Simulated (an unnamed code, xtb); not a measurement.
One start relaxed at several levels (xtb for GFN2-xTB, else the unnamed code in def2-TZVP with def2 ECPs; the unnamed code runs restricted): HfBr4, start shape: trigonal monopyramidal.

```xyz
5

Hf    -0.1890    -0.4006    -0.4216
Br     0.7559     1.6023     1.6866
Br    -0.3503     1.8488    -2.4863
Br    -2.6227    -1.0691     1.3042
Br     2.4061    -1.9815    -0.0828
```
Charge 0, spin multiplicity 1.

Bonds are judged by distance (1.2 times the sum of covalent radii, 1.32 for bridging hydrogen, 1.5 where pieces are held stiffly; atoms across a flat four-ring of two O, N, S or halogen bridges, and doubly bridged s-block atoms, are not joined).

| level | first stationary point | lowering from it (kcal/mol) | final structure | point group | Br–Hf bonds (Å) | lowest mode (cm⁻¹) | rough cost (core-s, shared machine) |
|---|---|---|---|---|---|---|---|
| GFN2-xTB | minimum | 0.0 | same bonds, tetrahedral | Td | 2.492 | 39 | - |
| PBE | minimum | 0.0 | same bonds, tetrahedral | Td | 2.483 | 60 | 300 |
| B3LYP (VWN5) | minimum | 0.0 | same bonds, tetrahedral | Td | 2.491 | 62 | 600 |

Spin–orbit coupling is left out, which matters for heavy atoms.
